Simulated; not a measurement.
Reactions of `[SiH3]N[SiH2][GaH2]`.

Calculated with an electronic-structure code (gas phase, PBE0-D4/def2-TZVP geometries, no zero-point term in ΔE). CBS: MP2 limit from def2 TZ/QZ plus the TZ coupled-cluster correction, frozen cores. This one scheme is used for every species, atoms too. For atomizations the MP2-based limit and the directly extrapolated one differ by several kJ/mol either way, and by 10 to 25 for some Ge, Se and Sn compounds, so smaller differences from it don't rank the levels. DFT in def2-TZVPP. No spin–orbit coupling; open shells (•) take unrestricted orbitals. Spin–orbit coupling would lower the free atoms: a little for Si; clearly for Ga. Elements past krypton have def2 core potentials. For Ga, Te outer-core shells are correlated without core-valence functions, so the limit isn't a true one: a few kJ/mol of doubt a bond, and 10 to 20 or more in all where bonds break to atoms. Scalar relativity is left out up to krypton. One conformer a species, not always the lowest.

| reaction | CCSD(T)/def2-SVP (kJ/mol) | MP2/CBS(def2) (kJ/mol) | ωB97X-V (kJ/mol) | PBE-D4 (kJ/mol) | CCSD(T)/CBS(def2) (kJ/mol) |
| --- | --- | --- | --- | --- | --- |
| `[SiH3]N[SiH2][GaH2]` → `N[SiH2][GaH2]` + `[SiH2]` | 283 | 327 | 309 | 302 | 305 |
| `[SiH3]N[SiH2][GaH2]` + `BO` → `B[O][GaH2]` + `[SiH3]N[SiH3]` | -57 | -43 | -45 | -20 | -38 |
| `[SiH3]N[SiH2][GaH2]` → `[SiH3][N]([SiH3])[GaH2]` | -64 | -55 | -44 | -27 | -47 |
| `[SiH3]N[SiH2][GaH2]` → Ga• + 8 H• + N• + 2 Si• | 3220 | 3474 | 3516 | 3446 | 3493 |
| `[SiH3]N[SiH2][GaH2]` + CH₄ → `C[SiH2]N[SiH3]` + `[GaH3]` | 22 | 26 | 21 | 41 | 29 |
| `[SiH3]N[SiH2][GaH2]` + `C[SiH2][TeH]` → `C[SiH2][Te][SiH3]` + `N[SiH2][GaH2]` | 5 | -3 | 3 | -4 | 3 |

Largest T1 diagnostic: 0.016, for `B[O][GaH2]`.

Wall times of runs on species here (3 to 13 atoms): PBE-D4/def2-TZVPP single point (12 runs), 0.3 to 4 s each; CCSD(T)/def2-SVP single point (12 runs), 0.15 to 9.5 s each; PBE0-D4/def2-TZVP relaxation (12 runs), 0.85 s to 2.3 min each; PBE0-D4/def2-TZVP vibrational analysis (12 runs), 0.9 s to 4 min each. They ran on 2 to 4 threads of various Arm Neoverse and Intel Xeon processors (where recorded). Some hosts were shared with other jobs. The program was a development build.
